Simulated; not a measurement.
The multiplicity was assumed; other spin states weren't computed. def2 core potentials replace the inner electrons of Zr.

Z-matrix (Å, degrees):
```
O
Zr 1 2.0817
O 2 2.0836 1 90.46
Zr 3 2.0833 2 116.94 1 73.38
O 4 2.0822 3 90.28 2 -73.29
Zr 5 2.0808 4 117.27 3 -73.61
Zr 5 2.0819 6 117.17 4 -147.29
O 6 2.0825 5 90.11 7 -73.75
Zr 8 2.0803 6 117.28 5 -73.47
Zr 8 2.0804 9 117.09 3 -73.68
O 10 2.2267 8 83.02 9 -143.52
C 11 1.2644 10 132.73 8 -28.01
O 12 1.2632 11 127.94 10 -5.73
C 12 1.5548 13 116.60 6 -177.09
F 14 1.3381 12 111.40 13 20.08
F 14 1.3415 15 109.05 12 -122.30
F 14 1.3521 15 108.77 16 -118.46
O 4 2.2270 5 142.31 6 -152.32
C 18 1.2646 4 132.62 5 54.75
O 19 1.2632 18 127.86 4 -9.02
C 19 1.5550 20 116.71 2 -173.69
F 21 1.3383 19 111.34 20 19.35
F 21 1.3416 22 109.03 19 -122.04
F 21 1.3514 22 108.80 23 -118.51
O 7 2.2272 5 83.03 6 -143.43
C 25 1.2643 7 132.72 5 -28.07
O 26 1.2634 25 127.92 7 -5.50
C 26 1.5548 27 116.47 4 -177.51
F 28 1.3385 26 111.32 27 22.69
F 28 1.3409 29 109.05 26 -122.43
F 28 1.3522 29 108.77 30 -118.48
O 2 2.2279 1 82.72 7 143.48
C 32 1.2643 2 132.15 1 24.06
O 33 1.2636 32 127.92 2 14.71
C 33 1.5540 34 116.26 10 161.81
F 35 1.3390 33 111.47 34 25.99
F 35 1.3406 36 109.08 33 -123.13
F 35 1.3526 36 108.78 37 -118.55
O 4 2.2282 5 142.46 6 4.70
C 39 1.2641 4 132.09 5 -57.20
O 40 1.2637 39 127.92 4 15.57
C 40 1.5540 41 116.31 9 160.85
F 42 1.3390 40 111.50 41 25.76
F 42 1.3405 43 109.07 40 -123.14
F 42 1.3523 43 108.79 44 -118.56
O 7 2.2284 5 83.13 6 -69.05
C 46 1.2639 7 132.69 5 28.15
O 47 1.2638 46 127.94 7 5.03
C 47 1.5547 48 116.13 6 178.46
F 49 1.3391 47 111.18 48 -28.15
F 49 1.3395 50 109.09 47 122.75
F 49 1.3531 50 108.74 51 118.46
O 9 2.2286 8 83.08 10 69.13
C 53 1.2641 9 132.70 8 -28.53
O 54 1.2635 53 127.95 9 -4.60
C 54 1.5547 55 116.25 10 -178.57
F 56 1.3385 54 111.27 55 26.66
F 56 1.3401 57 109.08 54 -122.70
F 56 1.3532 57 108.75 58 -118.44
O 6 2.2290 5 82.87 7 143.27
C 60 1.2639 6 132.27 5 25.02
O 61 1.2637 60 128.00 6 12.38
C 61 1.5539 62 115.95 4 164.17
F 63 1.3394 61 111.32 62 30.79
F 63 1.3394 64 109.08 61 -123.26
F 63 1.3533 64 108.76 65 -118.47
O 6 2.2291 5 142.38 7 -152.04
C 67 1.2640 6 132.33 5 55.74
O 68 1.2636 67 128.01 6 -12.23
C 68 1.5540 69 116.17 9 -164.50
F 70 1.3389 68 111.43 69 -27.29
F 70 1.3400 71 109.07 68 123.14
F 70 1.3531 71 108.76 72 118.47
O 2 2.2293 1 83.06 7 69.29
C 74 1.2640 2 132.58 1 -27.48
O 75 1.2638 74 127.87 2 -6.78
C 75 1.5547 76 116.06 7 -176.61
F 77 1.3392 75 111.06 76 30.09
F 77 1.3394 78 109.09 75 -122.69
F 77 1.3528 78 108.76 79 -118.49
O 10 2.2302 8 142.42 9 151.90
C 81 1.2641 10 132.16 8 -57.12
O 82 1.2637 81 127.92 10 15.24
C 82 1.5539 83 116.14 7 161.38
F 84 1.3389 82 111.43 83 29.02
F 84 1.3397 85 109.10 82 -123.30
F 84 1.3530 85 108.81 86 -118.53
O 9 2.2304 8 142.53 10 4.59
C 88 1.2641 9 132.12 8 -56.95
O 89 1.2637 88 127.93 9 15.11
C 89 1.5542 90 116.21 2 161.19
F 91 1.3389 89 111.49 90 27.66
F 91 1.3400 92 109.09 89 -123.29
F 91 1.3533 92 108.80 93 -118.53
O 2 2.2774 1 70.17 7 -4.84
H 95 0.9749 2 115.55 1 131.35
O 10 2.2775 8 70.10 9 5.07
H 97 0.9748 10 116.45 8 -132.12
O 6 2.2779 5 70.09 7 -5.05
H 99 0.9748 6 116.97 5 131.38
O 4 2.2792 5 69.97 6 -4.99
H 101 0.9747 4 115.53 5 131.54
```
Charge 0, spin multiplicity 1.

### Question
Estimate the vertical electron affinity (Delta-SCF), HOMO–LUMO gap and total energy that PBE-D3(BJ)/def2-SVP returns for this input.

### Answer

The vertical electron affinity (Delta-SCF) is 2.67 eV and the HOMO–LUMO gap is 3.84 eV. The total energy is -7191.4765 Ha.
